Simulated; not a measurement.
Reactions of `O[SiH](F)CS`.

Calculated with an electronic-structure code (gas phase, PBE0-D4/def2-TZVP geometries, no zero-point term in ΔE). CCSD(T)/CBS adds triple-zeta CCSD(T) − MP2 to the extrapolated MP2 energy (def2 sets, frozen cores). This one scheme is used for every species. DFT in def2-TZVPP. Triplets are unrestricted, without spin–orbit coupling. Each species was taken in one conformer, which may not be the lowest.

| reaction | r2SCAN-D4 (kcal/mol) |
| --- | --- |
| `O[SiH](F)CS` + CH₄ → `C[SiH](O)CS` + H–F | 38.0 |
| `O[SiH](F)CS` + `CBO` → `CBO[SiH](O)F` + CH₃SH | -25.8 |
| `O[SiH](F)CS` + H–F → `O[SiH](F)F` + CH₃SH | -38.5 |
| `O[SiH](F)CS` + NH₃ → `N[SiH](O)F` + CH₃SH | -16.8 |
| `O[SiH](F)CS` + `N[SiH](O)F` → `O[Si@@H](F)N[Si@@H](O)F` + CH₃SH | -19.6 |
| `O[SiH](F)CS` + `OC=S` → `S=COCS` + `O[SiH2]F` | 18.5 |
| `O[SiH](F)CS` + H₂ → `C[SiH](O)F` + H₂S | -18.9 |
| `O[SiH](F)CS` → `OCS` + `F[SiH]` | 102.6 |
| `O[SiH](F)CS` + H₂O → `OC[SiH](O)F` + H₂S | 12.5 |
| `O[SiH](F)CS` → `[CH2]` (triplet) + `O[SiH](F)S` | 80.1 |

(1) Give the CCSD(T)/CBS values in the same order. (Best estimate.)

Largest T1 diagnostic: 0.018, for `OC=S`.

Answers

(1) The calculation gave: 36.2, -26.4, -37.4, -16.7, -19.5, 18.5, -19.2, 98.7, 14.2, 86.1 kcal/mol.

Wall times of runs on species here: PBE0-D4/def2-TZVP vibrational analysis (18 runs), 0.15 s to 1.8 min each. They ran on 2 to 4 threads of various AMD EPYC, Arm Neoverse and Intel Xeon processors (where recorded). Some shared hosts; development build.
